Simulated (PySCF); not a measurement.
# Working out the ionisation energy of At

At [Xe] 4f14 5d10 6s2 6p5 (2P) → At+ [Xe] 4f14 5d10 6s2 6p4 (3P). Calculation: PySCF 2.14, in x2c-TZVPPall; the spin-free X2C one-electron Hamiltonian (Gaussian nucleus). Frozen: [Kr] 4d10 4f14. Energies in hartree (1 hartree = 27.21139 eV):

```json
{"part": "UHF", "At (lower)": "-22867.151961", "At+ (upper)": "-22866.821621"}
{"part": "MP2 opposite-spin", "At (lower)": "-0.386296", "At+ (upper)": "-0.365446"}
{"part": "MP2 same-spin", "At (lower)": "-0.223973", "At+ (upper)": "-0.214635"}
```

Problem. What does Hartree-Fock give?

Solution. (-22866.821621) − (-22867.151961) = 0.330340 hartree = 8.989 eV.

Problem. What do MP2 and SCS-MP2 (6/5 opposite-spin, 1/3 same-spin) give?

Solution. The opposite-spin parts differ by 0.567 eV and the same-spin parts by 0.254 eV. MP2: 8.989 + (0.567) + (0.254) = 9.810 eV. SCS-MP2: 8.989 + 1.2 × (0.567) + (0.254)/3 = 9.754 eV.

Reference: 9.318 eV (measured; NIST Atomic Spectra Database, ionization energies), between the lowest levels; spin-orbit coupling is absent from the calculation.

What remains against the reference includes basis incompleteness, the frozen core and correlation beyond second order.
